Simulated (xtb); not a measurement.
C8H12 (SMILES C1=CCCC=CCC1), singlet, geometry from GFN2-xTB, atoms displaced at random by about 0.06 Å a coordinate; GFN2-xTB (xtb).

Starting point, a job that works:

xtb was given this input:
```
$ xtb mol.xyz --gfn 2 --chrg 0 --uhf 0 --opt --json

# file mol.xyz
20

C     -0.68893005    -1.75113708    -0.02061172
C      0.58746413    -1.71790865    -0.11582558
C      1.51903212    -0.64810092    -0.47296687
C      1.57698946     0.51147973     0.63412607
C      0.63593069     1.66310415     0.05030488
C     -0.68521138     1.78251217     0.16530419
C     -1.65405118     0.64674092     0.54618786
C     -1.51149614    -0.62981261    -0.53568359
H     -1.22115772    -2.56373742     0.21836354
H      1.17526843    -2.58492656     0.19348570
H      1.19919878    -0.16270348    -1.51326843
H      2.69887970    -0.97109713    -0.75470754
H      2.39702589     0.87430820     0.83898778
H      1.24739454     0.12447481     1.46749691
H      1.22519632     2.62082810    -0.30108698
H     -1.06509466     2.61147367    -0.21308999
H     -1.15806350     0.20026446     1.45061318
H     -2.62589406     0.98878913     0.52914654
H     -1.13864248    -0.14547687    -1.43958895
H     -2.47046013    -0.99849598    -0.60366319
```

It converges to -23.19431 Eh.

Edit:
```diff
-$ xtb mol.xyz --gfn 2 --chrg 0 --uhf 0 --opt --json
+$ xtb mol.xyz --gfn 3 --chrg 0 --uhf 0 --opt --json
```

Task: What does the program do after this edit?

Result: --gfn 3 names no method. The program accepts it and gives the same energy as the correct input, -23.19431 Eh, so here the slip does no harm.

Edit:
```diff
-$ xtb mol.xyz --gfn 2 --chrg 0 --uhf 0 --opt --json
+$ xtb mol.xyz --gfn 2 --chrg 0 --uhf 0 --opt --solvent --json
```

Task: What happens when this is run?

Result: An option is misspelt. The program ignores the option; the run is otherwise unchanged.

Edit:
```diff
-$ xtb mol.xyz --gfn 2 --chrg 0 --uhf 0 --opt --json
+$ xtb mol.xyz --gfn 2 --chrg 0 --uhf 0 --opt --alpb touene --json
```

Task: What happens when this is run?

Result: The solvent name is misspelt. The program stops before any SCF cycle: `-1- solv_model_loadInternalParam: solvent: 'touene' is not parametrized`.
